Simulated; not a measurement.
Task: Coulomb parameter of the 5d shell of the iridium ion Ir+ in the model configuration [Xe] 4f14 5d6 6s1 6p1, as a second difference U = [E(n + 0.5) + E(n - 0.5) - 2 E(n)] / (0.5)^2 with all orbitals relaxed. "Bare": the charge of the atom changes with n. "Screened": the 6p shell takes up the change at fixed total charge, which measures U(5d,5d) + U(6p,6p) - 2 U(5d,6p). All-electron calculation, scalar-relativistic Kohn-Sham, PBE, spin-unpolarised, spherical densities, finite nucleus; Fermi nuclear charge, rms radius 5.4032 fm. Program: a radial shooting solver on a logarithmic mesh with Libxc functionals. Estimate both.

Result: U(bare) = 10.997 eV, U(screened by 6p) = 2.313 eV, against the Slater integral F0(5d,5d) = 15.380 eV with frozen orbitals.

Timing: 5 timed runs behind this took 0.22 s of wall time each, on one thread of Arm Neoverse N1. The hosts were shared, so the times are rough.
